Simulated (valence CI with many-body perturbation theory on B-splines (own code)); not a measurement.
The numbers below are computed, except where a source is named.
# Sensitivity of CI+MBPT for Cm LXXV

Level of theory: relativistic CI+MBPT: four valence electrons over a frozen Dirac-Fock core [Ar], radial functions for each j: 6 s, 6 p, 5 d, 5 f, 1 g, with the one-electron correlation potential Σ1 (screened to all orders), the two-electron term Σ2, the three-electron term Σ3, Breit, model QED; selected single and double excitations, second order for the rest, scaled by the run's own slope (own B-spline code, finite nucleus).

The last digits are not significant, and no measured levels were compared; by estimate large intervals hold to a few tenths of a per cent, small ones and those within an open d or f shell to about a per cent. The list stops below the first excitations out of the core. Only levels of the ground parity were solved; by the run's estimate the other parity begins above the list, which can be wrong where configurations are misplaced.

The reference run has the lowest level (3d3/2^4) J=0 and an ionisation energy of 9627.27 eV. Its largest variational space holds 7276 state functions.

Levels are named by their leading jj configuration (3d3/2^4 stands for four electrons in 3d with j = 3/2), which in mixed levels can hold well under half, so a name can repeat and another be missing.

Changed runs:
A. averaging of valence orbitals over low configurations on → off
B. screening of Σ1 on → off; scale of Σ2 1 → 0
C. correlating orbitals by l 3 3 3 3 1 → 6 3 2 0 3
D. scale of Σ1 1 → 0 (bad on purpose)

Excitation energies of the reference run in cm⁻¹, and shifts in cm⁻¹:

```json
{"Level": "(3d3/2^3 3d5/2) J=1", "Reference": "1897780", "A": "+76", "B": "-6648", "C": "-792", "D": "-4726"}
{"Level": "(3d3/2^3 3d5/2) J=4", "Reference": "2014980", "A": "+45", "B": "-6597", "C": "-867", "D": "-4738"}
{"Level": "(3d3/2^3 3d5/2) J=2", "Reference": "2077140", "A": "+17", "B": "-3350", "C": "-405", "D": "-4787"}
{"Level": "(3d3/2^3 3d5/2) J=3", "Reference": "2109070", "A": "+13", "B": "-3797", "C": "-437", "D": "-4788"}
{"Level": "Ionisation energy (eV)", "Reference": "9627.27", "A": "+0.024", "B": "-9.41", "C": "-0.32", "D": "-2.83"}
```

Timing: 5 timed runs behind this took 11 to 14 s of wall time each (median 13 s), on one thread of Arm Neoverse V2. The hosts were shared with other jobs, which can slow a run.
